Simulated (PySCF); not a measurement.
# Electron correlation in Pa⁸¹⁺ (protactinium, charge +81)

Starting occupation: [Ne]. Computed with PySCF 2.14 in an uncontracted even-tempered set (16 s from 19 bohr⁻², ratio 2.6; 14 p from 24 bohr⁻², ratio 2.6; 6 d from 25 bohr⁻², ratio 2.8; 3 f from 510 bohr⁻², ratio 2.8), with X2C-1e with screened-nucleus spin-orbit coupling, Gaussian nucleus. Frozen: 1s2; 8 electrons correlated; the 50 highest virtual spinors left out.

MP2 pair energies summed by pair of shells (mhartree):

```json
{"pair": "2p1/2-2p3/2", "energy": "-112.98", "share (%)": "32.3"}
{"pair": "2p3/2-2p3/2", "energy": "-104.08", "share (%)": "29.8"}
{"pair": "2p3/2-2s1/2", "energy": "-56.26", "share (%)": "16.1"}
{"pair": "2p1/2-2s1/2", "energy": "-33.11", "share (%)": "9.5"}
{"pair": "2p1/2-2p1/2", "energy": "-27.40", "share (%)": "7.8"}
{"pair": "2s1/2-2s1/2", "energy": "-15.76", "share (%)": "4.5"}
```

Total MP2 correlation energy: -349.60 mhartree.

The virtual space was cut to 52 spinors, which keep -287.73 of the -349.60 mhartree of MP2 correlation.

| level | correlation energy (mhartree) |
| --- | --- |
| CCSD | -288.37 |
| (T) | -0.01 |
| CCSD(T) | -288.38 |

Diagnostics: T1 = 1.2e-05, largest double amplitude 0.001.

Is a single reference adequate?

Yes: T1 lies below 0.03 and no double amplitude reaches 0.07.

The coupled-cluster values are those of the cut space; adding the MP2 remainder, -61.87 mhartree, estimates the full space.

At this charge the one-electron X2C treatment keeps the bare 1/r₁₂, with no two-electron picture change or Breit term. The effect here is smaller than on the frozen 1s shell.
